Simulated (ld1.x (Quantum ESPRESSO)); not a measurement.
# An odd input for ld1.x (Quantum ESPRESSO) 7.5 (astatine (At))

Command:

```bash
ld1.x < At.in > At.out
```

Input:

```
&input
   title='At', zed=85., rel=1, dft='PZ', iswitch=3, lsd=1,
   config='[Xe] 4f14 5d10 6s2 6p5 6d-2',
   nld=3, rlderiv=2.50, eminld=-3.0, emaxld=5.0, deld=0.02
 /
 &inputp
   pseudotype=1, tm=.true., lloc=2,
   nlcc=.false.,
   file_pseudopw='At.pp', file_wfcaegen='ae.wfc', file_wfcncgen='nc.wfc'
 /
3
6S  1  0   2.00   0.00  1.55  1.55  0.0
6P  2  1   5.00   0.00  2.10  2.10  0.0
6D  3  2  -2.00   0.30  2.30  2.30  0.0
 &test
   configts(1)='6s2 6p5'
 /
```

This is an input that runs to its end, with one change: spin polarisation asked for in a generation.

**Question.** How does the run end?

**Answer.** The program runs through. The occupied levels of the test differ from the all-electron ones by at most 0.00000 Ry (unchanged input: 0.00000 Ry).

```
     atomic number is 85.00   valence charge is  7.00
     dft =PZ   lsd =0 sic =0 latt =0  beta=0.20 tr2=1.0E-14
     mesh =1285 r(mesh) = 100.21809 xmin = -7.00 dx = 0.01250

     n l     nl             e AE (Ry)        e PS (Ry)    De AE-PS (Ry)
     1 0     6S   1( 2.00)       -1.44522       -1.44522        0.00000
     2 1     6P   1( 5.00)       -0.50378       -0.50378        0.00000

     eps = 2.2E-15  iter =  4

     Etot =  -45711.929594 Ry,  -22855.964797 Ha, -621942.486114 eV
     Etotps =   -22.311155 Ry,     -11.155577 Ha,    -303.558727 eV

     Ekin =       5.795227 Ry,       2.897613 Ha,      78.848079 eV
     Encl =     -37.712401 Ry,     -18.856200 Ha,    -513.103349 eV
     Ehrt =      18.146245 Ry,       9.073123 Ha,     246.892246 eV
     Ecxc =      -4.091200 Ry,      -2.045600 Ha,     -55.663618 eV
     Epseu=      -4.449026 Ry,      -2.224513 Ha,     -60.532085 eV

     ---------------------- End of pseudopotential test ----------------------
```

Of two timed runs behind this, the shorter took 0.45 s of wall time and the longer 3.2 s, on one thread (processor not recorded).
